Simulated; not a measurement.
Trial structure: Al(Et)2 (intended: SMILES C[CH2][Al][CH2]C), torsions set: C2-Al1-C9-C10 = 90 deg, C9-Al1-C2-C3 = 120 deg.

```xyz
15

Al     0.3774     0.7837    -0.1703
C      1.3511    -0.7667     0.7180
C      2.6688    -1.1928     0.0523
H      0.7146    -1.6553     0.8393
H      1.5708    -0.4312     1.7499
H      3.3259    -0.3351    -0.0860
H      2.4772    -1.6260    -0.9287
H      3.1974    -1.9338     0.6514
C     -1.4997     0.7908    -0.9663
C     -2.5144     1.1884     0.1222
H     -1.7878    -0.1876    -1.3820
H     -1.5837     1.4970    -1.8074
H     -2.2709     2.1715     0.5307
H     -2.4939     0.4731     0.9472
H     -3.5330     1.2239    -0.2704
```
Charge 0, spin multiplicity 2.

### Question
Describe the outcome of relaxing it with PBE/def2-TZVP, unrestricted as run.

### Answer
After 35 energy evaluations the energy has fallen by 3.00 kcal/mol and the intended bonds are there. The end point (C1): minimum. The set torsions now read 14, 179°.

Final geometry:
```xyz
15

Al     0.3445     0.2772    -1.2164
C      1.1478    -0.6242     0.3774
C      2.6033    -1.0997     0.3000
H      0.4719    -1.4708     0.6075
H      1.0111     0.0826     1.2185
H      3.2923    -0.2646     0.1026
H      2.7492    -1.8282    -0.5119
H      2.9351    -1.5819     1.2341
C     -1.5634     0.8742    -1.1047
C     -2.1803     0.8893     0.3035
H     -2.1330     0.1981    -1.7705
H     -1.6461     1.8662    -1.5815
H     -1.6554     1.5883     0.9727
H     -2.1371    -0.1015     0.7809
H     -3.2399     1.1949     0.2877
```

At the end point <S²> = 0.75. Bonds are judged by distance (1.2 times the sum of covalent radii, 1.32 for bridging hydrogen, 1.5 where pieces are held stiffly; atoms across a flat four-ring of two O, N, S or halogen bridges, and doubly bridged s-block atoms, are not joined).
